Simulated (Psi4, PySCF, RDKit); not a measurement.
Torsional profile of SMILES c1c[nH]c(-c2ccco2)c1. Scanned: dihedral N3–C4–C5–O9; all other coordinates were relaxed at GFN2-xTB. Points at φ and −φ are mirror images. Heavy atoms are numbered in the order of the SMILES c1c[nH]c(-c2ccco2)c1, hydrogens after them in the order of the atoms that carry them; the mirror image has the same energies with the sign of each dihedral reversed.

- MMFF94 // GFN2-xTB (RDKit)
- RKS-B3LYP/6-31G* = restricted B3LYP/6-31G*, spherical d, density fitting // GFN2-xTB (PySCF 2.14.0)
- PBE-D3(BJ)/def2-SVP // GFN2-xTB (Psi4)

Energies relative to the lowest point of each profile, in mEh:

```tsv
φ / °	MMFF94	RKS-B3LYP/6-31G*
-150	6.3	3.2
-120	10.2	6.1
-45	4.9	3.1
-15	0.6	0.4
0	0.0	0.0
30	2.3	1.4
60	7.9	5.2
75	10.5	7.1
120	10.2	6.1
135	8.1	4.5
150	6.3	3.2
180	4.9	2.2
```

### Question
What does PBE-D3(BJ)/def2-SVP give at the same points?

### Answer
-150: 3.2; -120: 6.7; -45: 3.7; -15: 0.5; 0: 0.0; 30: 1.8; 60: 6.0; 75: 8.1; 120: 6.7; 135: 4.8; 150: 3.2; 180: 1.9 (mEh).
